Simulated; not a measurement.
Calculated with an electronic-structure code (gas phase, PBE0-D4/def2-TZVP geometries, no zero-point term in ΔE). CBS: MP2 limit from def2 TZ/QZ plus the TZ coupled-cluster correction, frozen cores. This one scheme is used for every species. DFT in def2-TZVPP. For Se outer-core shells are correlated without core-valence functions, which leaves a few kJ/mol of doubt a bond. Scalar relativity is left out up to krypton. Each species was taken in one conformer, which may not be the lowest.

Consider the substitution at a C–Se bond: `OC[SeH]` + `O=CO` → `O=COCO` + H₂Se.

`OC[SeH]`:

```xyz
7

O     0.075   -1.048   -0.958
C     0.398   -0.325    0.184
Se   -1.124    0.568    1.064
H    -0.344   -0.459   -1.591
H     1.152    0.447    0.010
H     0.777   -1.034    0.918
H    -0.934    1.851    0.373
```

`O=CO`:

Cartesian coordinates in Å:
```
O 0.665 0.185 1.143
C 0.254 0.330 0.032
O -0.615 -0.480 -0.578
H 0.533 1.151 -0.643
H -0.837 -1.187 0.046
```

`O=COCO`:

Z-matrix (Å, degrees):
```
C
O 1 1.371
O 1 1.445 2 112.6
H 1 1.094 2 112.8 3 121.4
H 1 1.087 2 108.5 3 -115.0
H 2 0.965 1 107.2 3 -73.6
C 3 1.326 1 114.4 2 66.4
O 7 1.201 3 125.5 1 -1.7
H 7 1.099 3 110.2 1 178.5
```

H₂Se:

Z-matrix (Å, degrees):
```
Se
H 1 1.467
H 1 1.467 2 91.2
```

| level | ΔE (kJ/mol) |
| --- | --- |
| r2SCAN0-D4 | -4.1 |
| CCSD(T)/def2-SVP | -25.9 |

What does CCSD(T)/CBS give? (Estimate.)

Computed: -0.9 kJ/mol. The listed levels differ from it by -3.2, -25.0 kJ/mol.

Largest T1 diagnostic among the species: 0.016.

In def2-TZVPP, CCSD(T) changes the Hartree–Fock value by +8.0 kJ/mol (the triples alone add +0.4 kJ/mol) and MP2 changes it by +14.5 kJ/mol. From PBE to PBE0 (25 % exact exchange), in def2-TZVPP and without D4, ΔE moves by −4.4 kJ/mol.

CCSD(T)/CBS has its own doubt, a few kJ/mol and more with outer-core shells, so smaller differences from it don't rank the levels.

Wall-clock times of runs on species here (3 to 9 atoms): PBE0-D4/def2-TZVPP single point (4 runs), 0.56 to 6 s each; CCSD(T)/def2-SVP single point (4 runs), 0.51 to 9.5 s each; r2SCAN0-D4/def2-TZVPP single point (4 runs), 1.3 to 7 s each; PBE0-D4/def2-TZVP relaxation (4 runs), 3.7 to 57 s each; CCSD(T)/def2-TZVPP single point (4 runs), 1.4 s to 2.9 min each; PBE0-D4/def2-TZVP vibrational analysis (4 runs), 4.5 s to 4.2 min each. They ran on 2 threads of various AMD EPYC, Arm Neoverse and Intel Xeon processors. The hosts were shared, so the times are rough. The program was a development build.
